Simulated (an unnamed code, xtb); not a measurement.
**Two structures of C4H9AlO**

Structure a is a singlet given by its coordinates and structure b is a singlet given by its coordinates. Both are isolated molecules in the gas phase, relaxed with PBE0-D3(BJ)/def2-SVP.

a (Å):

```xyz
15

C     0.7192    2.3032   -0.2412
C    -0.3614    1.2860   -0.6001
C     2.0781   -1.2730    0.0144
C     1.9178   -0.5302    1.1527
Al   -0.1527   -0.4936    0.1883
O     0.7655   -0.4865    1.7765
H     0.5407    3.2884   -0.7032
H     0.7826    2.4630    0.8472
H     1.7161    1.9697   -0.5733
H    -0.4391    1.1705   -1.6967
H    -1.3560    1.6588   -0.2891
H    -1.1054   -1.7338   -0.0814
H     1.4395   -2.1504   -0.1606
H     2.9682   -1.1796   -0.6087
H     2.7066    0.1567    1.5041
```

Close contacts (Å): C1–C2 1.53, C2–Al5 1.96, C3–C4 1.37, C3–Al5 2.37, C4–Al5 2.28, C4–O6 1.31, Al5–O6 1.83, C1–H7 1.10, C1–H8 1.10, C1–H9 1.10, C2–H10 1.11, C2–H11 1.11, C3–H13 1.10, C3–H14 1.09, C4–H15 1.10, Al5–H12 1.59.

b (Å):

```xyz
15

C    -2.0547   -2.1989    0.7089
C    -1.9662    0.4154   -1.5911
C     2.3438   -0.0114    0.7167
C     1.2032    0.4692    1.2243
Al   -1.3224   -0.5516   -0.0279
O    -0.0215    0.1543    0.8248
H    -2.4825   -2.0221    1.7105
H    -2.8469   -2.6351    0.0803
H    -1.2654   -2.9582    0.8394
H    -2.3125    1.4250   -1.3122
H    -2.7981   -0.0957   -2.1004
H    -1.1552    0.5585   -2.3250
H     2.3474   -0.7335   -0.1043
H     3.3001    0.3180    1.1245
H     1.2258    1.1940    2.0509
```

Close contacts (Å): C1–Al5 1.95, C2–Al5 1.95, C3–C4 1.34, C4–O6 1.33, Al5–O6 1.71, C1–H7 1.10, C1–H8 1.10, C1–H9 1.10, C2–H10 1.10, C2–H11 1.10, C2–H12 1.10, C3–H13 1.09, C3–H14 1.09, C4–H15 1.10.

Problem. Estimate E(b) − E(a) at the level CCSD(T)/def2-SVP + ΔMP2/def2-TZVPP.

Solution. Calculated at CCSD(T)/def2-SVP + ΔMP2/def2-TZVPP: E(b) − E(a) = −0.727 eV, so structure b lies lower.

How the difference moves with the method:

| level | geometry | E(b) − E(a) (eV) | departure from the last row (eV) | job, with rough time for the two |
| --- | --- | --- | --- | --- |
| PBE0-D3(BJ)/def2-SVP | PBE0-D3(BJ)/def2-SVP | −0.614 | +0.113 | optimisation, 81 s |
| HF/def2-SVP | PBE0-D3(BJ)/def2-SVP | −0.959 | −0.232 | part of the CCSD(T) run |
| MP2/def2-SVP | PBE0-D3(BJ)/def2-SVP | −0.636 | +0.091 | part of the CCSD(T) run |
| CCSD(T)/def2-SVP | PBE0-D3(BJ)/def2-SVP | −0.654 | +0.073 | single point |
| CCSD(T)/def2-SVP + ΔMP2/def2-TZVPP | PBE0-D3(BJ)/def2-SVP | −0.727 |  | single point, 89 s |

The levels shown agree on the order. The largest departure from CCSD(T)/def2-SVP + ΔMP2/def2-TZVPP is that of HF/def2-SVP, 0.232 eV. Levels run at GFN2-xTB geometries aren't shown. The last row adds to CCSD(T) the change of the MP2 difference between the two basis sets, here −0.073 eV.

With thermal terms from frequencies at re-optimised GFN2-xTB minima (ideal gas, soft modes damped towards free rotors, one conformer each, 298.15 K, 1 atm): the zero-point term adds −0.022 eV; ΔH is −0.723 and ΔG −0.774 eV.

The correlated steps freeze 10 core orbitals. Run with the unnamed code, xtb 6.7.1; the last row on 2 threads of Arm Neoverse V2 on a shared host.

Wall-clock times with 15 atoms in the input: unnamed code (9 runs), 0.2 to 99 s each. They ran on 2 threads of Arm Neoverse V2. Each time covers all that its run computed. The machines were shared with other jobs. The unnamed code was a development build.
